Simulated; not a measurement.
Reactions of C5H8 (`C=CC=CC`).

Computed with an electronic-structure code on PBE0-D4/def2-TZVP structures; ΔE is electronic, products minus reactants. CCSD(T)/CBS adds triple-zeta CCSD(T) − MP2 to the extrapolated MP2 energy (def2 sets, frozen cores). This one scheme is used for every species, atoms too. Double bonds are as drawn, so ΔE can hold a change between cis and trans. Functionals use def2-TZVPP. B3LYP here is the variant with VWN-RPA as its local correlation; programs differ in this. No spin–orbit coupling; open shells (•) take unrestricted orbitals. Spin–orbit coupling would lower the free atoms: a little for C. Bonds to Ge are less sure, by a few kJ/mol each and by 10 to 20 or more in all where they break to atoms, as the def2 sets lack core-valence functions. Scalar relativity is left out up to krypton. One conformer a species, not always the lowest.

```json
{"reaction": "`C=C/C=C/C` + H₂O → `C=C/C=C\\O` + CH₄", "PBE-D4 (kJ/mol)": "12", "HF/CBS(def2) (kJ/mol)": "23", "MP2/CBS(def2) (kJ/mol)": "34", "B3LYP-D4 (kJ/mol)": "16"}
{"reaction": "`C=C/C=C/C` → `C1=CCCC1`", "PBE-D4 (kJ/mol)": "-45", "HF/CBS(def2) (kJ/mol)": "-35", "MP2/CBS(def2) (kJ/mol)": "-58", "B3LYP-D4 (kJ/mol)": "-32"}
{"reaction": "`C=C/C=C/C` → `C=CCC=C`", "PBE-D4 (kJ/mol)": "37", "HF/CBS(def2) (kJ/mol)": "25", "MP2/CBS(def2) (kJ/mol)": "29", "B3LYP-D4 (kJ/mol)": "33"}
{"reaction": "`C=C/C=C/C` → 5 C• + 8 H•", "PBE-D4 (kJ/mol)": "5617", "HF/CBS(def2) (kJ/mol)": "4139", "MP2/CBS(def2) (kJ/mol)": "5541", "B3LYP-D4 (kJ/mol)": "5496"}
{"reaction": "`C=C/C=C/C` → `C=C1CCC1`", "PBE-D4 (kJ/mol)": "38", "HF/CBS(def2) (kJ/mol)": "55", "MP2/CBS(def2) (kJ/mol)": "36", "B3LYP-D4 (kJ/mol)": "53"}
{"reaction": "`C=C/C=C/C` + `[SiH3][GeH3]` → `C=[CH][GeH2][SiH3]` + `C=CC`", "PBE-D4 (kJ/mol)": "21", "HF/CBS(def2) (kJ/mol)": "13", "MP2/CBS(def2) (kJ/mol)": "9", "B3LYP-D4 (kJ/mol)": "17"}
{"reaction": "`C=C/C=C/C` + `[OH][GeH]([F])[F]` → `[CH3][Ge]([OH])([F])[F]` + `C=CC=C`", "PBE-D4 (kJ/mol)": "-37", "HF/CBS(def2) (kJ/mol)": "-38", "MP2/CBS(def2) (kJ/mol)": "-44", "B3LYP-D4 (kJ/mol)": "-40"}
{"reaction": "`C=C/C=C/C` + H₂ → `C=CC=C` + CH₄", "PBE-D4 (kJ/mol)": "-51", "HF/CBS(def2) (kJ/mol)": "-75", "MP2/CBS(def2) (kJ/mol)": "-52", "B3LYP-D4 (kJ/mol)": "-58"}
{"reaction": "`C=C/C=C/C` + `C=CCN[SiH3]` → `C=CCN([SiH3])C=C` + `C=CC`", "PBE-D4 (kJ/mol)": "23", "HF/CBS(def2) (kJ/mol)": "36", "MP2/CBS(def2) (kJ/mol)": "22", "B3LYP-D4 (kJ/mol)": "22"}
{"reaction": "`C=C/C=C/C` → `C=C1CC1C`", "PBE-D4 (kJ/mol)": "75", "HF/CBS(def2) (kJ/mol)": "98", "MP2/CBS(def2) (kJ/mol)": "77", "B3LYP-D4 (kJ/mol)": "91"}
```

Problem. Give the CCSD(T)/CBS values in the same order. (Estimate.)

Solution. The program gave: 30, -50, 26, 5469, 42, 8, -45, -57, 23, 86 kJ/mol.

Largest T1 diagnostic: 0.012, for `C=C/C=C\O`.

Wall-clock times of runs on species here (2 to 18 atoms): PBE-D4/def2-TZVPP single point (17 runs), 0.1 to 7.5 s each on 2 to 4 threads, plus one NVIDIA H100 GPU for one of the runs; B3LYP-D4/def2-TZVPP single point (17 runs), 0.1 to 9 s each on 2 to 4 threads, plus one NVIDIA H100 GPU for one of the runs; PBE0-D4/def2-TZVP relaxation (17 runs), 0.15 to 77 s each on 2 to 4 threads, plus one NVIDIA H100 GPU for 2 of the runs; PBE0-D4/def2-TZVP vibrational analysis (13 runs), 0.15 s to 4.2 min each on 2 to 4 threads. They ran on various AMD EPYC, Arm Neoverse and Intel Xeon processors (where recorded). Some hosts and some GPUs were shared, and the program was a development build.
